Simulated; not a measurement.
One start relaxed at several levels (unnamed code in def2-TZVP with def2 ECPs; the program runs unrestricted): PtCl2, multiplicity 5.

```xyz
3

Pt    -0.0317    -0.0125    -0.3810
Cl     2.3030     0.0421     0.2264
Cl    -2.2714    -0.0296     0.1547
```
Charge 0, spin multiplicity 5.

Bonds are judged by distance (1.2 times the sum of covalent radii, 1.32 for bridging hydrogen, 1.5 where pieces are held stiffly; atoms across a flat four-ring of two O, N, S or halogen bridges, and doubly bridged s-block atoms, are not joined).

The multiplicity alone is fixed; the levels may sit in different spatial states.

| level | first stationary point | lowering from it (kcal/mol) | final structure | point group | Cl–Pt bonds (Å) | lowest mode (cm⁻¹) | rough cost (core-s, shared machine) |
|---|---|---|---|---|---|---|---|
| r2SCAN | minimum | 0.0 | same bonds, bent, 102° | C2v | 2.291 | 117 | 500 |
| B3LYP (VWN5) | minimum | 0.0 | same bonds, bent, 102° | C2v | 2.319 | 108 | 200 |
| PBE0 | minimum | 0.0 | same bonds, bent, 102° | C2v | 2.275 | 114 | 300 |

At the end point <S²> = 6.01. Spin–orbit coupling is left out, which matters for heavy atoms.
r2SCAN: At this level the state lies 79.8 kcal/mol above the end found at multiplicity 3.
B3LYP (VWN5): At this level the state lies 84.8 kcal/mol above the end found at multiplicity 3.
PBE0: At this level the state lies 86.8 kcal/mol above the end found at multiplicity 3.
